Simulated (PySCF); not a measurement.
Spectrum to structure. Method: TDDFT B3LYP/def2-SVPD, vertical, gas phase, core orbitals frozen in the response (PySCF). Geometries: PBE0-D3(BJ)/def2-SVP, one conformer each.

```tsv
state	E (eV)	λ (nm)	f
S1	7.59	163.4	0.0002
S2	7.63	162.5	0.019
S3	7.73	160.4	0.082
S4	7.80	158.9	0.026
S5	8.24	150.5	0.040
S6	8.27	149.9	0.027
S7	8.55	145.0	0.019
S8	8.61	143.9	0.085
S9	8.79	141.0	0.014
S10	8.90	139.3	0.0001
```

Orbital energies (eV): HOMO-3 -9.66, HOMO-2 -9.52, HOMO-1 -8.36, HOMO -8.33, LUMO 0.22, LUMO+1 0.43, LUMO+2 0.77.

Question: Which candidate is it?
A. BMe2(CH2SiH3), `CB(C)C[SiH3]`
B. SiHMe2Cl, `C[SiH](C)Cl`
C. BMe2Cl, `CB(C)Cl`

Answer: B. Its S1, at 7.59 eV, is the highest among the candidates; the nearest of the others has S1 at 6.27 eV. S1 is HOMO→LUMO+1 (62%), HOMO→LUMO (36%). Löwdin shares by element: HOMO chlorine 56%, carbon 25%, silicon 12%; LUMO carbon 29%, silicon 24%, hydrogen 8% or more (atoms not listed hold the other 38%). At the same level the other candidates give, for their lowest levels:
- `CB(C)C[SiH3]`: 6.27 eV (f 0.036); 6.35 eV (f 0.001); 7.36 eV (f 0.090); 7.37 eV (f 0.003); 7.54 eV (f 0.000); T1 5.76 eV; HOMO -8.22, LUMO -0.70 eV
- `CB(C)Cl`: 5.72 eV (f 0.000); 7.21 eV (f 0.055); 7.32 eV (f 0.007); 7.41 eV (f 0.007); 7.42 eV (f 0.123); T1 5.43 eV; HOMO -8.11, LUMO -0.98 eV
Triplets come from the Tamm–Dancoff approximation.


Timing: 3 timed runs behind this (TDDFT B3LYP/def2-SVPD; inputs of 10 to 16 atoms) took 12 to 77 s of wall time each, on one thread of Arm Neoverse V1. The hosts were shared with other jobs, which can slow a run.
